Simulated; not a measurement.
Reaction (redistribution): `F[SiH2]N[SiH2]Cl` + `[CH3][Ga]([F])[F]` → `C[SiH2]N[SiH2]Cl` + `[F][Ga]([F])[F]`

Isolated molecules relaxed with PBE0-D4/def2-TZVP; ΔE leaves out vibrations. CCSD(T)/CBS is the MP2 limit (def2-TZVPP, def2-QZVPP) plus CCSD(T) − MP2 in def2-TZVPP, frozen cores. DFT in def2-TZVPP. For Ga outer-core shells are correlated without core-valence functions, which leaves a few kJ/mol of doubt a bond. Scalar relativity is left out up to krypton. Each species was taken in one conformer, which may not be the lowest.

`F[SiH2]N[SiH2]Cl`:

Z-matrix (Å, degrees):
```
Si
N 1 1.713
F 1 1.598 2 112.4
H 1 1.479 2 109.3 3 117.5
H 1 1.478 2 107.9 3 -118.1
Si 2 1.716 1 128.2 3 91.8
H 2 1.012 1 115.8 3 -78.8
Cl 6 2.058 2 112.8 1 -95.8
H 6 1.477 2 107.7 1 22.8
H 6 1.479 2 109.9 1 146.2
```

`[CH3][Ga]([F])[F]`:

Cartesian coordinates in Å:
```
C -0.161 0.920 0.200
Ga 0.154 -0.944 -0.211
F -0.096 -2.264 0.906
F 0.737 -1.541 -1.746
H -0.371 1.475 -0.713
H -0.995 1.013 0.895
H 0.731 1.340 0.669
```

`C[SiH2]N[SiH2]Cl`:

Z-matrix (Å, degrees):
```
C
Si 1 1.863
H 1 1.093 2 111.1
H 1 1.094 2 110.7 3 -119.8
H 1 1.093 2 110.6 3 120.0
N 2 1.739 1 113.1 3 -61.0
H 2 1.489 1 109.5 3 60.3
H 2 1.486 1 110.3 3 -179.0
Si 6 1.705 2 127.1 1 -95.3
H 6 1.011 2 116.0 1 69.3
Cl 9 2.070 6 113.1 2 78.8
H 9 1.480 6 109.7 2 -163.1
H 9 1.477 6 109.3 2 -38.8
```

`[F][Ga]([F])[F]`:

Z-matrix (Å, degrees):
```
Ga
F 1 1.724
F 1 1.724 2 120.0
F 1 1.724 2 120.0 3 180.0
```

```csv
level,ΔE (kJ/mol),difference from CCSD(T)/CBS
LDA (SPW92),99.9,-1.3
revPBE-D4,84.3,-16.9
ωB97M-V,96.0,-5.2
BLYP,99.8,-1.4
HF/def2-SVP,77.0,-24.2
CCSD(T)/def2-SVP,67.7,-33.5
SCS-MP2/def2-TZVPP,88.8,-12.4
CCSD/def2-TZVPP,91.0,-10.2
MP2/def2-QZVPP,95.9,-5.3
HF/CBS(def2),91.5,-9.7
CCSD(T)/CBS,101.2,0
```

Largest T1 diagnostic among the species: 0.015.

The D4 term adds −4.1 kJ/mol with B3LYP and −2.5 kJ/mol with PBE0; it sums over pairs of atoms, weighted by their polarisabilities, and B3LYP, whose exchange is more repulsive, gets the larger term. In def2-TZVPP, CCSD(T) changes the Hartree–Fock value by −3.1 kJ/mol (the triples alone add −1.4 kJ/mol) and MP2 changes it by −3.1 kJ/mol. Leaving LDA and LC-ωPBE aside and taking each functional with its dispersion term where it has one, the values, not all of them listed here, spread over 14.4 kJ/mol, from revPBE-D4 to CAM-B3LYP-D4. LDA lies +7.0 kJ/mol from PBE without D4.

CCSD(T)/CBS has its own doubt, a few kJ/mol and more with outer-core shells, so smaller differences from it don't rank the levels.

B3LYP here is the variant with VWN-RPA as its local correlation; programs differ in this.

Wall-clock times of runs on species here (4 to 13 atoms): revPBE-D4/def2-TZVPP single point (4 runs), 0.5 to 3.2 s each; LC-wPBE/def2-TZVPP single point (3 runs), 0.65 to 3.7 s each; B3LYP-D4/def2-TZVPP single point (4 runs), 1 to 8 s each; B97M-V/def2-TZVPP single point (4 runs), 2.2 to 12 s each; PBE0-D4/def2-TZVP relaxation (4 runs), 4.5 to 57 s each; CCSD(T)/def2-TZVPP single point (4 runs), 13 s to 5.3 min each. They ran on 4 threads of Arm Neoverse V1 or Arm Neoverse V2 (where recorded). Some hosts were shared, and the program was a development build.
